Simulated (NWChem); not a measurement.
# C₂H₆O₂Si; SMILES C1O[SiH2][C@H]1O

```xyz
11

O      0.2669    -1.9320     0.3317
C      0.0249    -0.8108    -0.4785
C     -1.2844    -0.1019    -0.0625
O     -0.8442     1.2256     0.2627
Si     0.7888     0.8827    -0.0114
H      1.1329    -2.2876     0.1095
H      0.0277    -1.0659    -1.5557
H     -2.0471    -0.0637    -0.8586
H     -1.7135    -0.6103     0.8180
H      1.4068     1.7420    -1.0667
H      1.6567     0.9071     1.2043
```
Atoms are numbered in this order, from 1.

Computed with NWChem. Pople sets run with spherical d functions. All runs use the structure optimised with PBE0/def2-SVP. Atomic charges in e: unrestrained fits to the electrostatic potential beside Mulliken populations; buried atoms are poorly determined by the fit.

For level B3LYP/def2-SVP:

| Item | Value |
|---|---|
| Mulliken O1 | -0.28 |
| Mulliken C3 | 0.28 |
| Mulliken O4 | -0.48 |
| ESP Si5 | 0.62 |
| Mulliken Si5 | 0.60 |

### Question
What are these values for level Hartree-Fock/6-31G*?

### Answer
- Mulliken O1: -0.77
- Mulliken C3: 0.00
- Mulliken O4: -0.78
- ESP Si5: 0.73
- Mulliken Si5: 0.98
